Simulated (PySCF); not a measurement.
Ground-state electric properties of a mixed set of molecules.

All values: PBE0/def2-SVPD (PySCF) at GFN2-xTB geometries, gas phase, one conformer each. Core orbitals are frozen in the response; Δα² is half the sum of the squared differences of the principal polarisabilities.

(1) Rank by HOMO energy, lowest first.
A. `OCC1COC1`
B. `FCC1=NC1`
C. `NCc1cccc(Cl)c1`
D. `CC#CC#CCCl`
E. `ClC=C1C=CC=C1`

(2) Rank by dipole moment, highest first.
A. `[CH3:1][O:2][CH:3]1[CH2:4][O:5][CH2:6]1` with C1–O2–C3–C4 81°
B. `CC#CC#CCCl`
C. `[CH2:1]=[N:2][C:3](=[CH2:4])[F:5]` with C1–N2–C3–C4 180°
D. `[CH2:1]=[N:2]/[CH:3]=[CH:4]/[F:5]` with C1–N2–C3–C4 180°
E. `ClC=C1C=CC=C1`
F. `[OH:1][CH2:2][CH:3]1[CH2:4][O:5][CH2:6]1` with H–O1–C2–C3 50°, O1–C2–C3–C4 -61°

(3) Rank by mean static polarisability, highest first.
A. `NCc1cccc(Cl)c1`
B. `ClC=C1C=CC=C1`
C. `C=N/C=C/F`
D. `CC#CC#CCCl`
E. `OCC1COC1`
F. `FCC1=NC1`

## Answers

(1) B (-8.02 eV), A (-7.41 eV), D (-7.13 eV), C (-6.94 eV), E (-6.56 eV).

(2) B (2.67 D), A (2.37 D), F (2.15 D), D (1.53 D), E (0.84 D), C (0.60 D).

(3) A (15.37 Å³), D (14.59 Å³), B (12.87 Å³), E (8.10 Å³), C (7.49 Å³), F (6.13 Å³).

All values together:

```
        SMILES  formula  μ (D)  HOMO (eV)  LUMO (eV)  α (Å³)  Δα (Å³)  electrons  α per electron (Å³)
    CC#CC#CCCl   C6H5Cl   2.67      -7.13      -1.15   14.59    16.69         58                0.252
NCc1cccc(Cl)c1  C7H8ClN   1.56      -6.94      -0.67   15.37     8.34         74                0.208
      COC1COC1   C4H8O2   2.37      -7.35       0.63    8.26     1.75         48                0.172
      FCC1=NC1   C3H4FN   1.14      -8.02      -0.71    6.13     2.28         38                0.161
      OCC1COC1   C4H8O2   2.15      -7.41       0.47    8.10     0.70         48                0.169
     C=NC(=C)F   C3H4FN   0.60      -7.49      -1.69    7.42     6.71         38                0.195
     C=N/C=C/F   C3H4FN   1.53      -7.29      -1.27    7.49     6.82         38                0.197
 ClC=C1C=CC=C1   C6H5Cl   0.84      -6.56      -2.24   12.87    10.67         58                0.222
```

Conformers: `[NH2:1][CH2:2][c:3]1[cH:4][cH:5][cH:6][c:7]([Cl:8])[cH:9]1` with H–N1–C2–C3 -60° and 59°, N1–C2–C3–C4 -88°; `[CH3:1][O:2][CH:3]1[CH2:4][O:5][CH2:6]1` with C1–O2–C3–C4 81°; `[F:1][CH2:2][C:3]1=[N:4][CH2:5]1` with F1–C2–C3–N4 180°; `[OH:1][CH2:2][CH:3]1[CH2:4][O:5][CH2:6]1` with H–O1–C2–C3 50°, O1–C2–C3–C4 -61°; `[CH2:1]=[N:2][C:3](=[CH2:4])[F:5]` with C1–N2–C3–C4 180°; `[CH2:1]=[N:2]/[CH:3]=[CH:4]/[F:5]` with C1–N2–C3–C4 180°.

**Question.** How closely does the mean polarisability follow the number of electrons in this set?

**Answer.** The correlation coefficient is 0.93; α per electron runs from 0.161 to 0.252 Å³.

Cost: 8 timed runs behind this (TDDFT PBE0/def2-SVPD; inputs of 9 to 17 atoms) took 7.8 to 51 s of wall time each (median 22 s), on one thread of various AMD EPYC and Arm Neoverse processors (where recorded). Some hosts were shared with other jobs.
